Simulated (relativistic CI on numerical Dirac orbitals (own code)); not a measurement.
**No XXX: sensitivity of the levels to the model**

Base calculation: Dirac-Coulomb-Breit CI, KLI orbitals optimised for each configuration, model QED, unscaled Slater integrals.

CI space (outside the closed core [Kr] 4d10 4f14): 5s2 5p6 5d5, 5s2 5p6 5d4 5f, 5s2 5p5 5d6, 5s2 5p6 5d4 6p, 5s2 5p6 5d3 5f 6s, 5s2 5p6 5d3 6s 6p, 5s2 5p6 5d3 6s2, 5s2 5p6 5d2 5f 6s2, 5s2 5p6 5d2 6s2 6p, 5p6 5d7, 5p5 5d8. Double excitations out of closed p, d and f shells are left out; levels of such configurations are missing from the list, as are those of other unlisted configurations, and high levels can miss mixing partners.

Variants: (1) P86 correlation estimate; (2) QED terms removed. Shifts of the energy above 5s2 5p6 5d5 4P_5/2, in cm⁻¹, for the lowest level and the first level of each name with at least 55 % of one term (blank where a level changes its place among those of its configuration and J or its character, or is not in the variant):

| Level | Base | Δ(1) | Δ(2) |
| --- | --- | --- | --- |
| 5s2 5p6 5d5 4P_5/2 | 0 | 0 | 0 |
| 5s2 5p6 5d5 2D_3/2 | 240155 | 0 | -362 |
| 5s2 5p6 5d5 4G_9/2 | 331156 | 0 | -681 |
| 5s2 5p6 5d5 4D_1/2 | 338850 | 0 | -686 |
| 5s2 5p6 5d5 2I_13/2 | 342027 | 0 | -684 |
| 5s2 5p6 5d5 2G_7/2 | 366579 | 0 | -684 |
| 5s2 5p6 5d5 4F_5/2 | 368104 | 0 | -683 |
| 5s2 5p6 5d5 2P_3/2 | 438831 | 0 | -680 |
| 5s2 5p5 5d6 4H°_13/2 | 1368806 | +1013 | +1425 |
| 5s2 5p5 5d6 4I°_15/2 | 1397446 | +1009 | +1435 |

At this charge energies of transitions that change n are usually good to better than 1 %, and those within a shell (Δn = 0) to a few per cent. Terms inside the open d or f shell come out 10 to 20 % too wide with unscaled integrals.

Ionisation energy from the two ground configurations alone: base 874.649 eV; P86 correlation estimate 876.619 eV. The NIST ASD value (theoretical) is 875 eV.

LS names give the leading component of a level, which can be under half, so a name can repeat, a term be missing and a line seem to break the LS rules.

Run times: 3 timed runs behind this took 1.8 to 2.2 s of wall time each, on one thread of Arm Neoverse N1. The hosts were shared with other jobs.
